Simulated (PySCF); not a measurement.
# Successive ionisation energies of mendelevium

Calculated with PySCF 2.14, two-component X2C-1e (Gaussian nucleus, no Breit or QED terms), each ion in its own even-tempered basis; GMP2 freezes the deep shells of the larger ions and drops the highest virtual spinors; eV.

```csv
ion,configuration,GHF (screened spin-orbit),GMP2 (screened spin-orbit),NIST,kind
Md⁵⁵⁺,[Kr] 4d10,3513.9,3514.3,3513 ± 5,theoretical
Md⁵⁶⁺,[Kr] 4d9,3591.2,3591.7,3592 ± 5,theoretical
Md⁵⁷⁺,[Kr] 4d8,3672.8,3673.1,3675 ± 6,theoretical
Md⁵⁸⁺,[Kr] 4d7,3761.1,3760.9,3762 ± 6,theoretical
Md⁵⁹⁺,[Kr] 4d6,3843.4,3843.0,3845 ± 7,theoretical
Md⁶⁰⁺,[Kr] 4d5,3925.6,3925.4,3926 ± 10,theoretical
Md⁶¹⁺,[Kr] 4d4,4110.2,4110.6,4109 ± 12,theoretical
Md⁶²⁺,[Kr] 4d3,4193.4,4193.9,4194 ± 15,theoretical
Md⁶³⁺,[Kr] 4d2,4285.5,4285.4,4286 ± 19,theoretical
Md⁶⁴⁺,[Kr] 4d1,4369.3,4369.2,4371 ± 24,theoretical
Md⁶⁵⁺,[Kr],4707.0,4708.4,4720 ± 30,theoretical
Md⁶⁶⁺,[Ar] 3d10 4s2 4p5,4792.1,4793.6,4800 ± 40,theoretical
```
